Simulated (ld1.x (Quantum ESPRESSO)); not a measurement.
# K: TM pseudisation with PBE, scalar-relativistic reference atom.

ld1.x (Quantum ESPRESSO) 7.5 input, shortened:

```
&input
   title='K', zed=19., rel=1, dft='PBE', iswitch=3,
   config='[Ar] 3d-2 4s1 4p0'
 /
 &inputp
   pseudotype=2, tm=.true., lloc=-1, rcloc=1.20,
   nlcc=.true., new_core_ps=.true.
 /
3
3S  1  0   2.00   0.00  1.45  1.45  0.0
3P  2  1   6.00   0.00  1.25  1.25  0.0
3D  3  2  -2.00   0.05  1.55  1.55  0.0
 &test
   configts(1)='3s2 3p6 4s1 4p0'
 /
```

Occupied shells without a wave of their own: 4s. They enter only through the test configuration that unscreens the potential, and ld1.x also counts them in the model core charge.

All-electron outer shells of the reference configuration (PBE, scalar-relativistic, ld1.x):

| shell | level (eV) | outermost node (bohr) | outermost maximum (bohr) |
| --- | --- | --- | --- |
| 2s | -353.41 | 0.11 | 0.32 |
| 2p | -280.12 | – | 0.26 |
| 3s | -35.34 | 0.48 | 1.08 |
| 3p | -18.81 | 0.45 | 1.15 |
| 4s | -2.32 | 1.59 | 4.18 |
| 4p | -0.80 | 1.88 | 5.71 |

**Question.** Does the generator finish with these settings?

**Answer.** Yes, a potential is produced.

**Question.** Estimate the cutoffs (Ry, on a coarse ladder) from which the occupation-weighted sum of valence levels, in a spherical-Bessel basis at the reference potential, stays within 10 and 1 mRy of its value at 400 Ry.

**Answer.** 55 Ry and 90 Ry.

**Question.** Does the potential have ghost states?

**Answer.** No extra level below or beside the all-electron valence levels (s, p, d, f tested).

**Question.** Which valence shell sets the plane-wave cutoff?

**Answer.** 3s: its level needs 70 Ry to come within 1 mRy, against 50 Ry for 3p.

**Question.** Tests: 3s2 3p6 4s0 4p0; 3s2 3p6 4s0.5 4p0; 3s2 3p6 4s0 4p1; 3s1 3p6 4s1 4p0; 3s2 3p5 4s1 4p0. Which has the largest error in its energy relative to the reference configuration, and how large is it?

**Answer.** 3s2 3p6 4s0 4p0, with -234 meV (all-electron minus pseudo) on +4.31 eV.

ld1.x takes every shell without a wave as core, so the model core holds the 4s electrons as well and exchange and correlation see them twice. This cancels in the reference configuration, but the file is broken for other ones, and its errors say nothing about a proper core correction.

Run time: the run behind this needed 1.4 s on one thread (processor not recorded).
